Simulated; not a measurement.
The numbers below are computed, except where a source is named.
Cs, configuration [Xe] 6s1.

Code: a radial shooting solver on a logarithmic mesh with Libxc functionals. Model: scalar-relativistic Kohn-Sham, BLYP, spin-polarised, spherical densities, finite nucleus; open shells are filled with parallel spins first (spin-orbit coupling, left out, can overturn this in heavy ions); Fermi nuclear charge, rms radius 4.8041 fm.

Energy parts (Ry):
| part | energy |
|---|---|
| total | -15574.6713 |
| kinetic | 16409.0742 |
| electron-nucleus | -37687.5479 |
| Hartree | 6089.1708 |
| exchange-correlation | -385.3684 |

Orbitals (lengths in bohr, moments of r in powers of bohr; <r^-3> diverges for s and p1/2):
\begin{tabular}{lrrrrrr}
orbital & occ. & eigenvalue (Ry) & <r^2> & <r^4> & <r> & <r^-3> \\ \hline
1s up & 1 & -2631.367 & 0.0009251 & 2.245e-06 & 0.02611 & - \\
1s down & 1 & -2631.367 & 0.0009251 & 2.245e-06 & 0.02611 & - \\
2s up & 1 & -412.7504 & 0.01483 & 0.0003777 & 0.1121 & - \\
2s down & 1 & -412.7502 & 0.01483 & 0.0003777 & 0.1121 & - \\
2p up & 3 & -370.3012 & 0.01177 & 0.0002742 & 0.09820 & 6589 \\
2p down & 3 & -370.3010 & 0.01177 & 0.0002742 & 0.09820 & 6589 \\
3s up & 1 & -85.77291 & 0.1022 & 0.01585 & 0.2991 & - \\
3s down & 1 & -85.77259 & 0.1022 & 0.01585 & 0.2991 & - \\
3p up & 3 & -72.11215 & 0.1023 & 0.01660 & 0.2971 & 1283 \\
3p down & 3 & -72.11183 & 0.1023 & 0.01660 & 0.2971 & 1283 \\
3d up & 5 & -52.04672 & 0.08841 & 0.01418 & 0.2736 & 176.7 \\
3d down & 5 & -52.04642 & 0.08841 & 0.01418 & 0.2736 & 176.7 \\
4s up & 1 & -16.15788 & 0.5449 & 0.4345 & 0.6947 & - \\
4s down & 1 & -16.15725 & 0.5448 & 0.4344 & 0.6947 & - \\
4p up & 3 & -11.78979 & 0.6224 & 0.5849 & 0.7395 & 262.9 \\
4p down & 3 & -11.78908 & 0.6224 & 0.5848 & 0.7395 & 262.9 \\
4d up & 5 & -5.43308 & 0.8161 & 1.112 & 0.8370 & 28.50 \\
4d down & 5 & -5.43210 & 0.8159 & 1.112 & 0.8370 & 28.50 \\
5s up & 1 & -1.94636 & 3.415 & 17.66 & 1.739 & - \\
5s down & 1 & -1.94405 & 3.410 & 17.58 & 1.738 & - \\
5p up & 3 & -0.97332 & 5.032 & 41.19 & 2.096 & 31.05 \\
5p down & 3 & -0.96969 & 4.998 & 40.38 & 2.090 & 31.18 \\
5d up & 0 & -0.02711 & 51.39 & 6893 & 6.246 & 0.4424 \\
6s up & 1 & -0.15799 & 35.21 & 1991 & 5.557 & - \\
6p up & 0 & -0.05268 & 75.05 & 9722 & 8.049 & 1.478 \\
\end{tabular}

The highest occupied level is 6s up at -2.150 eV. The spin density at the nucleus is 8.131 e/bohr^3 (1s 0.032, 2s 0.009, 3s -0.001, 4s 0.000, 5s -0.042, 6s 8.132). Spin moment in Bohr magnetons: 1. Summed over all electrons, <r^2> = 86.91 bohr^2, which gives a Langevin (diamagnetic) susceptibility term of -68.8 x 10^-6 cm^3/mol. The density falls to 0.001 e/bohr^3 at r = 4.78 bohr. The electron density at the nucleus is 3.066e+05 e/bohr^3 (large components only).

Timing: the calculation behind this took 0.36 s of wall time on one thread (processor not recorded).
